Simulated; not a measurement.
Values are calculated unless marked as measured or tabulated.
Rn LXXI, configuration [Ne] 3s2 3p4. Level of theory: scalar-relativistic Kohn-Sham, BLYP, spin-polarised, spherical densities, finite nucleus; open shells are filled with parallel spins first (spin-orbit coupling, left out, can overturn this in heavy ions); Fermi nuclear charge, rms radius 5.6915 fm (a radial shooting solver on a logarithmic mesh with Libxc functionals).

Unscreened Slater integrals over Kohn-Sham orbitals (eV). They are taken over the spin-up orbitals.

\begin{tabular}{lr}
integral & value \\ \hline
F0(3p,3p) & 160.62 \\
F2(3p,3p) & 79.941 \\
F0(3p,3s) & 160.13 \\
G1(3p,3s) & 103.92 \\
F0(3p,2p) & 212.64 \\
F2(3p,2p) & 55.344 \\
G0(3p,2p) & 22.376 \\
G2(3p,2p) & 24.798 \\
F0(3s,3s) & 160.06 \\
F0(3s,2p) & 208.91 \\
G1(3s,2p) & 22.270 \\
F0(2p,2p) & 432.85 \\
F2(2p,2p) & 203.95 \\
\end{tabular}

Derived for the open shells (J is the average intra-shell exchange parameter used in DFT+U). 3p: J = F2/5 = 15.99 eV.

Timing: the calculation behind this needed 0.1 s of wall time on one thread (processor not recorded).
